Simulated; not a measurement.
All-electron atom: the beryllium ion Be+ in [He] 2s1.

Method: Dirac Kohn-Sham, PBE, spin-unpolarised, spherical densities, finite nucleus; Fermi nuclear charge, rms radius 2.519 fm; computed with a radial shooting solver on a logarithmic mesh with Libxc functionals.

Energy parts (eV):
part                    energy
total                 -388.630
kinetic                387.288
electron-nucleus      -866.158
Hartree                158.158
exchange-correlation   -67.919

Orbitals (lengths in bohr, moments of r in powers of bohr):
orbital  occ.  eigenvalue (eV)   <1/r>
1s1/2       2        -117.7875   3.668
2s1/2       1         -13.7004  0.6212
2p1/2       0          -9.7771  0.5373
2p3/2       0          -9.7756  0.5371

The highest occupied level is 2s1/2 at -13.700 eV. Summed over all electrons, <r^2> = 6.656 bohr^2, which gives a Langevin (diamagnetic) susceptibility term of -5.27 x 10^-6 cm^3/mol. For comparison, the ionisation energy in NIST's Atomic Spectra Database is 18.211 eV (measured). In exact Kohn-Sham theory the highest level is minus the ionisation energy, but local and semilocal functionals leave it too shallow, through self-interaction and a potential that decays too fast; potentials with the right tail come closer.

Beside tabulated values, note that spin-unpolarised runs miss the spin-polarisation part of the exchange energy of open shells.

The calculation behind this took 0.04 s (wall time) on one thread (processor not recorded).
